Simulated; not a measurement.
Q: The dubnium ion Db5+ is in [Rn] 5f14. Method: scalar-relativistic Kohn-Sham, PBE, spin-polarised, spherical densities, finite nucleus; Fermi nuclear charge, rms radius of each element as measured or else 0.836 A^(1/3) + 0.57 fm; computed with a radial shooting solver on a logarithmic mesh with Libxc functionals. Open shells are filled with parallel spins first. One electron is removed from 5d, 5f, 6s, 6p in turn, with full relaxation. Which removal costs least, and what does each cost?

A: 5f 86.882 eV; 6p 96.407 eV; 6s 145.71 eV; 5d 245.91 eV. The 5f electron leaves first.

Cost: 5 timed runs behind this took 0.26 to 0.3 s of wall time each (median 0.3 s), on one thread (processor not recorded).
